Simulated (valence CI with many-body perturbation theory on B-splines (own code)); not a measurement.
## E1 line list for Rg⁷⁹⁺

Computed by configuration interaction combined with many-body perturbation theory (CI+MBPT): four valence electrons over a frozen Dirac-Fock core [Ar] 3d10, radial functions for each j: 11 s, 11 p, 10 d, 8 f, 5 g, 2 h, with the one-electron correlation potential Σ1 (screened to all orders), the two-electron term Σ2, the three-electron term Σ3, Breit, model QED; selected single and double excitations, second order for the rest, scaled by the run's own slope (own B-spline code, finite nucleus).

No measured spectrum was set against this ion. As an estimate, large intervals hold to a few tenths of a per cent, small ones and those within an open d or f shell to about a per cent. Among the levels kept, up to 620 cm⁻¹ of a level comes from second order outside the variational space, and about a tenth of that is noise between levels of different J, which matters for small intervals. The start configuration was taken from a lighter ion of the sequence.

Lines 1 to 50 of 557 in falling wavelength, among levels below 24172 × 10³ cm⁻¹, chosen from the strongest by gf and those to the six lowest levels. Wavelengths and rates use the calculated energies. Electric multipoles are in the length gauge with retardation, E1 and E2 with the static RPA response of the core. Weak lines are less certain than strong ones. Lines between different terms over intervals too small for the method are left out, as are lines whose strength nearly cancels. Where a level lies close to another of its J and parity, the split of strength between their lines is uncertain. The highest levels of a list are the least certain.

Levels are named by their leading jj configuration (3d3/2^4 stands for four electrons in 3d with j = 3/2), which in mixed levels can hold well under half, so a name can repeat and another be missing. Letters in brackets count levels of one name in rising energy.

```csv
λ vac (nm),Upper,Lower,A (s⁻¹),S (a.u.) with core polarisation,S without
12.33,(4s^2 4p1/2 5p1/2) J=1,(4s^2 4p1/2 5s) J=1,2.67e+10,7.41e-02,7.51e-02
7.226,(4s 4p1/2 4d3/2^2) J=3,(4s^2 4d3/2^2) J=2,3.04e+10,3.97e-02,4.16e-02
6.772,(4s 4p1/2 4p3/2 4d3/2) J=4,(4s^2 4p3/2 4d3/2) J=3,3.70e+10,5.10e-02,5.36e-02
6.725,(4s 4p1/2 4d3/2 4d5/2) J=5,(4s^2 4d3/2 4d5/2) J=4,4.05e+10,6.69e-02,7.02e-02
6.590,(4s 4p1/2 4p3/2 4f5/2) J=5,(4s^2 4p3/2 4f5/2) J=4,4.42e+10,6.87e-02,7.21e-02
6.456,(4p1/2^2 4d3/2 4d5/2) J=4,(4s 4p1/2 4d3/2 4d5/2) J=3 [c],2.35e+10,2.81e-02,2.95e-02
6.343,(4s 4p1/2 4d5/2^2) J=5,(4s^2 4d5/2^2) J=4,5.26e+10,7.29e-02,7.66e-02
6.308,(4s 4p1/2 4p3/2 4f7/2) J=6,(4s^2 4p3/2 4f7/2) J=5,6.19e+10,9.97e-02,1.05e-01
6.272,(4s 4p1/2 4d3/2 4d5/2) J=3 [b],(4s^2 4d3/2 4d5/2) J=3,3.56e+10,3.04e-02,3.19e-02
6.271,(4s 4p1/2 4p3/2 4d5/2) J=5,(4s^2 4p3/2 4d5/2) J=4,4.92e+10,6.59e-02,6.92e-02
6.234,(4s 4p1/2 4p3/2 4f7/2) J=5 [b],(4s^2 4p3/2 4f7/2) J=4,5.35e+10,7.03e-02,7.37e-02
6.208,(4s 4p1/2 4d5/2^2) J=3 [a],(4s^2 4d5/2^2) J=2,5.64e+10,4.66e-02,4.89e-02
6.190,(4s 4p1/2 4p3/2 4f7/2) J=4 [b],(4s^2 4p3/2 4f7/2) J=3,4.24e+10,4.47e-02,4.69e-02
6.174,(4s 4p1/2^2 4p3/2) J=2,(4s^2 4p1/2 4p3/2) J=2,4.38e+10,2.54e-02,2.67e-02
6.160,(4s 4p1/2 4p3/2^2) J=3,(4s^2 4p3/2^2) J=2,5.00e+10,4.03e-02,4.24e-02
6.158,(4s 4p1/2 4p3/2 4d5/2) J=4 [c],(4s^2 4p3/2 4d5/2) J=3,3.77e+10,3.91e-02,4.11e-02
6.149,(4s 4p1/2^2 4f5/2) J=3,(4s^2 4p1/2 4f5/2) J=2,6.34e+10,5.10e-02,5.34e-02
6.121,(4p1/2^2 4p3/2 4d5/2) J=4,(4s 4p1/2 4p3/2 4d5/2) J=3 [c],3.60e+10,3.67e-02,3.85e-02
6.112,(4s 4p1/2^2 4d5/2) J=3,(4s^2 4p1/2 4d5/2) J=3,4.37e+10,3.45e-02,3.62e-02
6.083,(4p1/2^2 4p3/2 4d5/2) J=3,(4s 4p1/2 4p3/2 4d5/2) J=2 [d],3.94e+10,3.06e-02,3.22e-02
6.072,(4s 4p1/2 4d3/2 4d5/2) J=3 [d],(4s^2 4p3/2 4f5/2) J=3,4.06e+10,3.14e-02,3.30e-02
6.062,(4s 4p1/2 4p3/2 4f5/2) J=4 [c],(4s^2 4p3/2 4f5/2) J=4,5.82e+10,5.76e-02,6.04e-02
6.049,(4s 4p1/2 4p3/2 4d5/2) J=3 [b],(4s^2 4p3/2 4d5/2) J=2,4.05e+10,3.10e-02,3.26e-02
6.048,(4s 4p1/2 4p3/2 4f7/2) J=3 [b],(4s^2 4p3/2 4f7/2) J=3,4.28e+10,3.27e-02,3.44e-02
6.037,(4s 4p1/2^2 4d5/2) J=3,(4s^2 4p1/2 4d5/2) J=2,5.95e+10,4.52e-02,4.74e-02
6.031,(4s 4p1/2 4p3/2 4f5/2) J=3 [c],(4s^2 4p3/2 4f5/2) J=2,3.95e+10,2.99e-02,3.14e-02
6.016,(4s 4p1/2 4d3/2^2) J=2 [b],(4s^2 4d3/2^2) J=2,4.61e+10,2.48e-02,2.60e-02
6.011,(4s 4p1/2 4p3/2 4d3/2) J=3 [c],(4s^2 4p3/2 4d3/2) J=3,6.48e+10,4.86e-02,5.10e-02
6.011,(4s 4p1/2^2 4f7/2) J=4,(4s^2 4p1/2 4f7/2) J=4,4.93e+10,4.76e-02,4.99e-02
5.998,(4p1/2^2 4p3/2 4d5/2) J=3,(4s 4p1/2 4p3/2 4d5/2) J=3 [d],4.66e+10,3.48e-02,3.65e-02
5.987,(4s 4p1/2^2 4f7/2) J=4,(4s^2 4p1/2 4f7/2) J=3,8.67e+10,8.26e-02,8.65e-02
5.972,(4s 4p1/2^2 4p3/2) J=2,(4s^2 4p1/2 4p3/2) J=1,4.85e+10,2.55e-02,2.68e-02
5.941,(4s 4p1/2 4d5/2^2) J=2 [b],(4s^2 4d5/2^2) J=2,5.78e+10,2.99e-02,3.14e-02
5.913,(4p1/2^2 4p3/2 4d3/2) J=2,(4s 4p1/2 4p3/2 4d3/2) J=2 [b],5.12e+10,2.61e-02,2.74e-02
5.913,(4p1/2^2 4p3/2 4d5/2) J=4,(4s 4p1/2 4p3/2 4d5/2) J=4 [b],3.13e+10,2.87e-02,3.02e-02
5.907,(4s 4p1/2 4p3/2 4d5/2) J=2 [c],(4s^2 4p3/2 4d5/2) J=1,6.11e+10,3.11e-02,3.26e-02
5.907,(4s 4p1/2^2 4d3/2) J=1,(4s^2 4p1/2 4d3/2) J=2,9.67e+10,2.95e-02,3.09e-02
5.887,(4s 4p1/2^2 4f5/2) J=2,(4s^2 4p1/2 4f5/2) J=3,9.98e+10,5.02e-02,5.27e-02
5.886,(4p1/2^2 4d3/2 4d5/2) J=4,(4s 4p1/2 4p3/2 4f5/2) J=4 [a],2.89e+10,2.61e-02,2.74e-02
5.867,(4p1/2^2 4p3/2 4d3/2) J=3,(4s 4p1/2 4p3/2 4d3/2) J=3 [c],7.95e+10,5.55e-02,5.82e-02
5.865,(4s 4p1/2 4d5/2^2) J=4 [b],(4s^2 4d5/2^2) J=4,5.63e+10,5.04e-02,5.29e-02
5.862,(4s 4p1/2 4p3/2 4d5/2) J=2 [b],(4s^2 4p3/2 4d5/2) J=2,5.26e+10,2.62e-02,2.75e-02
5.809,(4s 4p1/2^2 4f7/2) J=3,(4s^2 4p1/2 4f7/2) J=4,9.95e+10,6.74e-02,7.06e-02
5.800,(4s 4p1/2^2 4f5/2) J=3,(4s^2 4p1/2 4f5/2) J=3,5.96e+10,4.01e-02,4.21e-02
5.787,(4p1/2^2 4d3/2 4d5/2) J=2,(4s 4p1/2 4d3/2 4d5/2) J=2 [b],5.10e+10,2.44e-02,2.56e-02
5.786,(4s 4p1/2 4d5/2^2) J=3 [b],(4s^2 4d5/2^2) J=4,7.50e+10,5.02e-02,5.26e-02
5.784,(4p1/2^2 4d3/2 4d5/2) J=3,(4s 4p1/2 4d3/2 4d5/2) J=3 [b],6.92e+10,4.62e-02,4.85e-02
5.767,(4s 4p1/2 4p3/2 4f7/2) J=3 [d],(4s^2 4p3/2 4f7/2) J=2,8.44e+10,5.59e-02,5.86e-02
5.738,(4p1/2^2 4p3/2 4d5/2) J=1,(4s 4p1/2 4p3/2 4d5/2) J=2 [c],1.11e+11,3.09e-02,3.25e-02
5.718,(4p1/2^2 4p3/2 4d5/2) J=2,(4s 4p1/2 4p3/2 4d5/2) J=2 [b],6.75e+10,3.11e-02,3.27e-02
```

Time and hardware: the run behind this took 2.2 min of wall time on one thread of AMD EPYC 7R43 (Zen 3). The host was shared, so the time is rough.
